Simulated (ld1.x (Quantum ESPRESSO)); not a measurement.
## Building the PAW potential for strontium (PBE, scalar-relativistic).

Sr, PAW, made with ld1.x (Quantum ESPRESSO) 7.5 (PBE, scalar-relativistic). Core [Kr], reference 4d1 5s1 5p0. Waves: 5s (bound): rcut 2.20, rcutus 3.00 bohr; 5s channel at 1.75 Ry: rcut 2.20, rcutus 3.00 bohr; 5p (bound, empty): rcut 3.15, rcutus 3.65 bohr; 5p channel at 2.05 Ry: rcut 3.15, rcutus 3.65 bohr; 4d (bound): rcut 3.60, rcutus 4.30 bohr; 4d channel at 2.2 Ry: rcut 3.60, rcutus 4.30 bohr; 4f channel at 0.2 Ry: rcut 3.20, rcutus 4.30 bohr; 4f channel at 1.2 Ry: rcut 3.20, rcutus 4.30 bohr. Local part: all-electron potential smoothed inside 4.00 bohr (lloc = -1). Core correction: Bessel-smoothed model core, default radius (core density twice the valence density). Augmentation charge: BESSEL, radius 2.20 bohr.

Does the generator finish with these settings?

No. ld1.x (Quantum ESPRESSO) 7.5 stopped with "new_paw_hamiltonian: negative rho": the spherical valence density built from the smooth waves and the augmentation charge turned negative at some radius.

Time and hardware: the calculation behind this lasted 0.14 s of wall time on one thread (processor not recorded).
